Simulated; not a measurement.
Ligand exchange: In(CH3)Cl2 + CH6Cl2Si2 → InCl3 + C2H9ClSi2

Gas-phase species: In(CH3)Cl2, singlet; CH6Cl2Si2 `Cl[SiH2]C[SiH2]Cl`, singlet; InCl3 `[Cl][In]([Cl])[Cl]`, singlet; C2H9ClSi2 `C[SiH2]C[SiH2]Cl`, singlet. The partners trade CH3 for Cl: In–CH3 and Si–Cl bonds give way to In–Cl and Si–CH3.

Shapes, held fixed at every level: PBE0-D4/def2-TZVP. Flexible molecules stand in one conformer, not always the lowest. Programs: an electronic-structure code. Electronic energies: no zero-point or thermal term.

```json
{"level": "HF/def2-TZVPP", "kind": "Hartree–Fock", "ΔE (kJ/mol)": "-20.0", "less CCSD(T)/def2-TZVPP": "-14.7"}
{"level": "PBE-D4/def2-TZVPP", "kind": "GGA", "ΔE (kJ/mol)": "-5.2", "less CCSD(T)/def2-TZVPP": "+0.1"}
{"level": "r2SCAN-D4/def2-TZVPP", "kind": "meta-GGA", "ΔE (kJ/mol)": "-7.7", "less CCSD(T)/def2-TZVPP": "-2.4"}
{"level": "B3LYP-D4/def2-TZVPP", "kind": "global hybrid", "ΔE (kJ/mol)": "-7.5", "less CCSD(T)/def2-TZVPP": "-2.2"}
{"level": "PBE0-D4/def2-TZVPP", "kind": "global hybrid", "ΔE (kJ/mol)": "-7.9", "less CCSD(T)/def2-TZVPP": "-2.6"}
{"level": "wB97M-V/def2-TZVPP", "kind": "range-separated hybrid", "ΔE (kJ/mol)": "-7.1", "less CCSD(T)/def2-TZVPP": "-1.8"}
{"level": "wB97X-V/def2-TZVPP", "kind": "range-separated hybrid", "ΔE (kJ/mol)": "-8.8", "less CCSD(T)/def2-TZVPP": "-3.5"}
{"level": "CCSD(T)/def2-TZVPP", "kind": "coupled cluster or CI", "ΔE (kJ/mol)": "-5.3", "less CCSD(T)/def2-TZVPP": "0.0"}
```

The highest level, CCSD(T)/def2-TZVPP, gives ΔE = -5.3 kJ/mol; the levels span -20.0 to -5.2. The column of differences is taken from that level and isn't an error. No measured value is set beside it here. For atoms past krypton def2 sets carry core potentials with scalar relativity. Outer-core shells of In are correlated, in sets that cover them unevenly.

Timing: 23 timed runs behind this (inputs of 4 to 14 atoms) took 2.3 s to 1.7 min of wall time each (median 7 s), on 2 to 4 threads of AMD EPYC 7R13 or Arm Neoverse V1 (where recorded), plus one NVIDIA H100 GPU for 9 of the runs. Some hosts and some GPUs were shared, and the program was a development build.
